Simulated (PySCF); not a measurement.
C6H9OS (doublet state).
Z-matrix (Å and degrees, GFN2-xTB geometry), rows numbered from 1:
```
C 
C   1  1.2931
C   2  1.4463  1  144.11
C   3  1.5334  2  115.51  1   114.63
S   4  1.8637  3   91.75  2  -143.72
O   5  1.4594  4  109.42  3   123.58
C   3  1.5550  2  116.43  1     3.66
C   7  1.5070  3  117.12  2   -96.75
H   1  1.0926  2  124.44  3     1.99
H   1  1.0805  2  121.77  3  -178.68
H   3  1.0952  2  109.68  1  -120.42
H   4  1.0867  3  112.82  2   -32.38
H   4  1.0858  3  116.57  2    97.36
H   7  1.0899  3  111.25  2    34.30
H   8  1.0882  7  110.31  3  -173.91
H   8  1.0886  7  110.60  3   -53.85
H   8  1.0894  7  110.44  3    66.26
```

The hyperfine couplings belong to this conformer and change with its torsions.

As a line formula: `C=[C][C@@H]1C[S@](=O)[C@H]1C` [radical].

Method: UKS B3LYP, pcH-1 on C H O S, non-relativistic, mean-field spin-orbit, GIAO in PySCF. Isolated species at its GFN2-xTB geometry (one conformer only). The geometry wasn't refined by DFT: couplings that depend on bond lengths, twists or pyramidal angles can differ widely from those at the functional's own minimum. Stability of the SCF solution: not tested.

Problem. The isotropic 13C couplings are +251.4, +56.3, +19.1, +8.0, -7.8, -1.7 MHz. Assign them to C1; C2; C3; C4; C7; C8.

Solution. 
```tsv
site	a_iso (MHz)	ρ(0) (bohr⁻³)	position	distance from C2 (Å)	spin population	largest |T| (MHz)
C1	-7.8	-0.0069	1 bond from C2	1.29	-0.16	16.8
C2	+251.4	+0.2237	largest spin population	0.00	+0.97	140.8
C3	+8.0	+0.0071	1 bond from C2	1.45	-0.06	9.3
C4	+19.1	+0.0170	2 bonds from C2	2.52	+0.01	2.9
C7	+56.3	+0.0501	2 bonds from C2	2.55	+0.07	16.6
C8	-1.7	-0.0015	3 bonds from C2	3.49	0.00	1.2
```

ρ(0) is the spin density at the nucleus and T the dipolar tensor; a_iso includes a spin–orbit part; entries for several nuclei are means. The largest Mulliken spin populations are on C2 (+0.97), C1 (-0.16), H9 (+0.09) and C7 (+0.07). C2 is the only atom above +0.15.

The spin density at the nucleus, in bohr⁻³, is negative for C1 (-0.0069), C8 (-0.0015) and H14 (-0.0010), for instance. A restricted open-shell determinant has no negative spin density anywhere; here it arises because α and β orbitals differ (spin polarisation).

Class means assume fast exchange of nuclei equivalent by connectivity; if that motion is slow, each nucleus keeps its own coupling. The three 1H nuclei of mean +3.3 MHz run from 0.3 to 7.9 MHz in the frozen geometry.

Run time: the PySCF run behind this (17 atoms in its input) took 1.7 min on one thread of Arm Neoverse V2, with a peak memory of 0.97 GiB. The host was shared with other jobs, which can slow a run.
